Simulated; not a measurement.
Task: The mean radii <r> (bohr) of the occupied orbitals of an atom or ion are listed with their occupations. Method: non-relativistic Kohn-Sham, TPSS, spin-polarised, spherical densities, point nucleus; meta-GGA in the generalised Kohn-Sham scheme; computed with a radial shooting solver on a logarithmic mesh with Libxc functionals.

| orbital | occ. | <r> |
|---|---|---|
| 1s up | 1 | 0.01738 |
| 1s down | 1 | 0.01738 |
| 2s up | 1 | 0.07291 |
| 2s down | 1 | 0.07291 |
| 2p up | 3 | 0.06154 |
| 2p down | 3 | 0.06154 |
| 3s up | 1 | 0.1823 |
| 3s down | 1 | 0.1823 |
| 3p up | 3 | 0.1732 |
| 3p down | 3 | 0.1732 |
| 3d up | 5 | 0.1505 |
| 3d down | 5 | 0.1505 |
| 4s up | 1 | 0.3919 |
| 4s down | 1 | 0.3918 |
| 4p up | 3 | 0.3924 |
| 4p down | 3 | 0.3923 |
| 4d up | 5 | 0.3908 |
| 4d down | 5 | 0.3907 |
| 4f up | 7 | 0.3817 |
| 4f down | 7 | 0.3814 |
| 5s up | 1 | 0.7778 |
| 5s down | 1 | 0.7777 |
| 5p up | 3 | 0.8020 |
| 5p down | 2 | 0.8021 |

Name the element and its charge. Open shells, if any, are filled with parallel spins first.

Result: Z = 87, francium, charge +20: Fr20+ in [Kr] 4d10 4f14 5s2 5p5. The 1s radius gives Z: for a bare nucleus <r> = 1.5/Z, 0.01724 bohr for Z = 87, and screening makes it slightly larger (0.01738 here). The occupations add up to 67, and the charge is Z minus that.

The run behind this took 0.2 s (wall time) on one thread (processor not recorded).
